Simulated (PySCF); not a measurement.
Stepwise substitution at one centre (In Cl-N(CH3)2). All species are isolated molecules in the gas phase. One relaxed conformer stands for each flexible species; it need not be the lowest. Strings in code marks are SMILES.

The brightest of the four lowest singlets (TDA) from two functionals at the same geometries (PBE0-D3(BJ)/def2-SVP), both in PySCF: PBE-D3(BJ)/def2-TZVP and TPSSh-D3(BJ)/def2-TZVP. Excitations are Tamm–Dancoff values on a coarser integration grid. The basis has no diffuse functions, so Rydberg states are missing or too high.

```csv
species,TPSSh-D3(BJ)/def2-TZVP (eV)
1 of 3 Cl replaced by N(CH3)2 (`[Cl][In]([Cl])[N](C)C` (C–N–In–Cl torsion 180°)),4.54
2 of 3 Cl replaced by N(CH3)2,4.45
3 of 3 Cl replaced by N(CH3)2 (`C[N]([In]([N](C)C)[N](C)C)C`),4.32
```

### Question
What does PBE-D3(BJ)/def2-TZVP give for each?

### Answer

- 1 of 3 Cl replaced by N(CH3)2 (`[Cl][In]([Cl])[N](C)C` (C–N–In–Cl torsion 180°)): 4.18
- 2 of 3 Cl replaced by N(CH3)2: 4.05
- 3 of 3 Cl replaced by N(CH3)2 (`C[N]([In]([N](C)C)[N](C)C)C`): 3.87
Over these rows, drawn at random from the members with no instability flagged (it was tested for open shells, ions and some series alone), PBE minus TPSSh-D3(BJ): mean -0.40 eV, from -0.45 eV to -0.36 eV.
